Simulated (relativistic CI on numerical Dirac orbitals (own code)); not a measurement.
# Sensitivity of the levels of Db²⁰⁺ to α and to the nuclear radius

These numbers are calculated, not measured: Dirac-Coulomb-Breit CI, separate exchange-only KLI orbitals for each configuration, derivatives by finite differences, unscaled Slater integrals, QED left out (own radial code, finite nucleus).

CI space (outside the closed core [Xe] 4f14 5d10): 5f5 6s2, 5f3 6s2 6p 7s, 5f3 6s2 7s2, 5f5 7s2. The list is cut by size and lacks configurations that can hold low levels.

With x = (α/α₀)² − 1 an excitation energy changes as ω = ω₀ + qx; K = 2q/ω₀ is the relative enhancement. Terms are leading LS components, so labels can repeat. The field-shift factor is F = δν/δ⟨r²⟩ for the transition from the lowest level.

Lowest level 5f5 6s2 6H°_5/2.

```csv
Level,ω₀ (cm⁻¹),q (cm⁻¹),F (GHz/fm²)
5f5 6s2 6H°_7/2,21128.6,26780,16.9
5f5 6s2 6H°_5/2,27370.3,23080,15.6
5f5 6s2 6F°_3/2,29611.0,24820,16.8
5f5 6s2 6F°_1/2,33156.5,28920,19.5
5f5 6s2 6H°_9/2,34791.0,36230,23.6
5f5 6s2 2L°_15/2,42124.6,22710,17.2
5f5 6s2 6H°_11/2,42278.6,34580,23.6
5f5 6s2 6F°_7/2,43206.0,36590,24.7
5f5 6s2 4I°_13/2,46199.0,31020,22.1
5f5 6s2 6F°_9/2,52764.3,36800,25.9
5f5 6s2 6F°_5/2,57489.5,44720,30.7
5f5 6s2 4G°_11/2,60839.0,41270,29.3
5f5 6s2 4I°_9/2,62702.7,43610,30.7
```

At this charge energies of transitions that change n are usually good to better than 1 %, and those within a shell (Δn = 0) to a few per cent. Terms inside the open d or f shell come out 10 to 20 % too wide with unscaled integrals.

**Question.** Which transition from the lowest level has the largest |K|?

**Answer.** 5f5 6s2 6H°_7/2 at 21128.6 cm⁻¹, K = 2.54.
